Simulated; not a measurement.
Species: Ac. Configuration: [Rn] 6d1 7s2. All-electron calculation, Dirac Kohn-Sham, BLYP, spin-unpolarised, spherical densities, point nucleus; open shells fill j = l - 1/2 first. Program: a radial shooting solver on a logarithmic mesh with Libxc functionals.

Unscreened Slater integrals over Kohn-Sham orbitals (cm^-1). Large and small components are both included. Empty in this configuration: 6d5/2.

integral,value
"F0(6d3/2,6d3/2)",57372
"F2(6d3/2,6d3/2)",29124
"F0(6d3/2,7s1/2)",49615
"G2(6d3/2,7s1/2)",19722
"F0(6d3/2,6p3/2)",69563
"F2(6d3/2,6p3/2)",31103
"G1(6d3/2,6p3/2)",33545
"G3(6d3/2,6p3/2)",20749
"F0(6d3/2,6p1/2)",71341
"G1(6d3/2,6p1/2)",26151
"F0(6d3/2,6d5/2)",55599
"F2(6d3/2,6d5/2)",28086
"G2(6d3/2,6d5/2)",28028
"G4(6d3/2,6d5/2)",18214
"F0(7s1/2,7s1/2)",45339
"F0(7s1/2,6p3/2)",55718
"G1(7s1/2,6p3/2)",6221.8
"F0(7s1/2,6p1/2)",56521
"G1(7s1/2,6p1/2)",3797.6
"F0(7s1/2,6d5/2)",48561
"G2(7s1/2,6d5/2)",20546
"F0(6p3/2,6p3/2)",96263
"F2(6p3/2,6p3/2)",52434
"F0(6p3/2,6p1/2)",101910
"G2(6p3/2,6p1/2)",52904
"F0(6p3/2,6d5/2)",66432
"F2(6p3/2,6d5/2)",28465
"G1(6p3/2,6d5/2)",29204
"G3(6p3/2,6d5/2)",18105
"F0(6p1/2,6p1/2)",109110
"F0(6p1/2,6d5/2)",67943
"G3(6p1/2,6d5/2)",13943
"F0(6d5/2,6d5/2)",53981
"F2(6d5/2,6d5/2)",27248
"F4(6d5/2,6d5/2)",17676

Time and hardware: the run behind this needed 0.21 s of wall time on one thread (processor not recorded).
